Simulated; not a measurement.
The numbers below are computed, except where a source is named.
Question: Coulomb parameter of the 3d shell of the chromium ion Cr2+ in the model configuration [Ar] 3d3 4s1, as a second difference U = [E(n + 1) + E(n - 1) - 2 E(n)] / (1)^2 with all orbitals relaxed. "Bare": the charge of the atom changes with n. "Screened": the 4s shell takes up the change at fixed total charge, which measures U(3d,3d) + U(4s,4s) - 2 U(3d,4s). Level of theory: Dirac Kohn-Sham, PBE, spin-unpolarised, spherical densities, point nucleus; open shells are shared between the two j in proportion to 2j + 1 (a radial shooting solver on a logarithmic mesh with Libxc functionals). Estimate both.

Answer: U(bare) = 16.168 eV, U(screened by 4s) = 3.904 eV.

Timing: 5 timed runs behind this needed 0.12 to 0.14 s of wall time each (median 0.13 s), on one thread of Arm Neoverse N1. The hosts were shared with other jobs.
